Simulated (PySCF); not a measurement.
Point groups of optimised structures. Computed with PySCF 2.14.0, PBE0-D3(BJ)/def2-SVP geometry optimisation, gas phase. The symmetry is that of the one conformer found, every atom within 0.08 Å of its image; none is proved a minimum here. Atoms past krypton carry def2 core potentials.

Task: `[CH3:1][N:2]([CH3:3])[P:4]([CH3:5])[CH3:6]` with C1–N2–P4–C5 -66°, H–C1–N2–C3 -57° (nearest H), H–C3–N2–C1 57° (nearest H), H–C5–P4–N2 -43° (nearest H): symmetry, top, dipole?

Result: Cs; asymmetric top; symmetry number 1; 2 operations, which sort the 18 atoms into 10 sets; dipole 0.71 D, in the ac plane, which is the mirror; heavy atoms equivalent by symmetry: C1/C3, C5/C6.

Task: Mo(CO)6, `[O+]#[C-]->[Mo](<-[C-]#[O+])(<-[C-]#[O+])(<-[C-]#[O+])(<-[C-]#[O+])<-[C-]#[O+]`: symmetry, top, dipole?

Result: Oh; spherical top; symmetry number 24; 48 operations, which sort the 13 atoms into 3 sets; dipole forbidden by symmetry (computed 0.01 D).

Task: What symmetry has dichlorosilane (`Cl[SiH2]Cl`)?

Result: C2v; near-prolate asymmetric top; symmetry number 2; 4 operations, which sort the 5 atoms into 3 sets; dipole 1.34 D, along b, the twofold axis; A, B, C = 13874, 2515, 2186 MHz.

Task: Point group, rotor type and polarity of `[SH:1][c:2]1[cH:3][cH:4][cH:5][o:6]1` with H–S1–C2–C3 180° (2-furanthiol)?

Result: Cs; asymmetric top; symmetry number 1; 2 operations, which sort the 10 atoms into 10 sets; dipole 0.80 D, in the ab plane, which is the mirror; heavy atoms equivalent by symmetry: none.

Task: What symmetry has `[CH3:1][C:2](=[O:3])[CH:4]=[C:5]=[S:6]` with C1–C2–C4–C5 0°, H–C1–C2–O3 0° (nearest H)?

Result: Cs; near-prolate asymmetric top; symmetry number 1; 2 operations, which sort the 10 atoms into 9 sets; dipole 2.52 D, in the ab plane, which is the mirror; A, B, C = 8689, 1410, 1223 MHz; heavy atoms equivalent by symmetry: none.

Task: Point group, rotor type and polarity of `[NH2:1][C:2](=[O:3])/[CH:4]=[CH:5]/[C:6]([F:7])=[C:8]([F:9])[F:10]` with H–N1–C2–O3 0° and 180°, N1–C2–C4–C5 180°, C4–C5–C6–F7 0°?

Result: Cs; near-prolate asymmetric top; symmetry number 1; 2 operations, which sort the 14 atoms into 14 sets; dipole 2.90 D, in the ab plane, which is the mirror; A, B, C = 3183, 572.8, 485.5 MHz; heavy atoms equivalent by symmetry: none.

Task: Point group, rotor type and polarity of `[CH3:1][CH2:2][C@@H:3]1[CH2:4][CH2:5][CH2:6][CH2:7][Se:8][C@@H:9]1[CH3:10]` with C1–C2–C3–C4 -54°, C2–C3–C4–C5 -168°, C3–C4–C5–C6 96°, C4–C5–C6–C7 -73°, C5–C6–C7–Se8 58°?

Result: C1; asymmetric top; symmetry number 1; this conformer is chiral (no improper operation); dipole 1.60 D; A, B, C = 1194, 781.8, 578.3 MHz.

Task: In(H2O)Cl3, `[OH2]->[In]([Cl])([Cl])[Cl]`: symmetry, top, dipole?

Result: Cs; asymmetric top; symmetry number 1; 2 operations, which sort the 7 atoms into 5 sets; dipole 3.80 D, in the ac plane, which is the mirror.

Time and hardware: 8 timed runs behind this (PBE0-D3(BJ)/def2-SVP geometry optimisation; inputs of 5 to 28 atoms) took 11 s to 4.8 min of wall time each (median 1.8 min), on one thread of Arm Neoverse V1 or Intel Xeon Platinum 8488C (where recorded). Some hosts were shared, so the times are rough.
